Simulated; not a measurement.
Results of a calculation; reference values are marked as such.
Kinetic energies: the exact non-interacting value of the Kohn-Sham orbitals and orbital-free approximations, in hartree. Species: Cd [Kr] 4d10 5s2; Sn3+ [Kr] 4d10 5s1; Ne [Ne]; Hg [Hg]; Cm3+ [Rn] 5f7. Code: a radial shooting solver on a logarithmic mesh with Libxc functionals. Model: non-relativistic Kohn-Sham, r2SCAN, spin-polarised, spherical densities, point nucleus; meta-GGA in the generalised Kohn-Sham scheme. Every spin shell is full or empty, so the densities are truly spherical. Functionals are evaluated on that one density, not self-consistently.

functional           Cd     Sn3+       Ne       Hg     Cm3+
exact           5465.32  6021.27  128.640  18408.9  28391.1
Thomas-Fermi     5173.5   5703.4   117.73    17560    27161
von Weizsacker   2302.7   2504.6   90.439   6519.9   9456.4
TF + vW          7476.2   8208.0   208.16    24079    36618
TF + vW/9        5429.4   5981.7   127.78    18284    28212
TF + vW/5        5634.0   6204.3   135.81    18863    29052
LC94             5470.2   6026.5   128.51    18413    28405
APBEK            5473.3   6029.7   128.69    18418    28410
revAPBEK         5483.3   6040.5   129.30    18443    28446
Perdew 92        5429.9   5982.3   127.79    18285    28214
Thakkar          5436.0   5988.0   128.46    18266    28162
Pearson          5415.6   5966.9   125.45    18256    28174
LKT              6532.1   7179.5   175.83    21340    32618
PG1              6304.2   6931.7   167.45    20694    31681
DePristo-Kress   5461.7   6016.8   128.19    18373    28340
Ernzerhof        5444.9   5998.6   128.94    18323    28266

Timing: 5 timed runs behind this took 0.07 to 0.2 s of wall time each (median 0.16 s), on one thread (processor not recorded).
